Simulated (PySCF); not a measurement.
Isomers of CH4S4. Gas-phase values, no solvent. One relaxed conformer stands for each flexible species; it need not be the lowest. Strings in code marks are SMILES.

The numbers are results of PySCF 2.14.0 with PBE0-D3(BJ)/def2-TZVP, not measurements. All candidates: neutral, multiplicity 1. Delta-SCF ions had no search for a lower state. Excitations are Tamm–Dancoff values on a coarser integration grid. The basis has no diffuse functions, so Rydberg states are missing or too high.

```
Item                                       Value
--------------------------------------  --------
vertical ionisation energy (Delta-SCF)   8.72 eV
LUMO                                    -1.27 eV
S1 excitation (TDA)                      4.47 eV
```

**Question.** Identify which member has these values.
A) `CSSSS`
B) `SSC(S)S`
C) `SSCSS`

**Answer.** A, `CSSSS`. The others give `SSC(S)S`: 8.55 eV, -0.98 eV, 4.35 eV; `SSCSS`: 8.99 eV, -0.90 eV, 4.80 eV
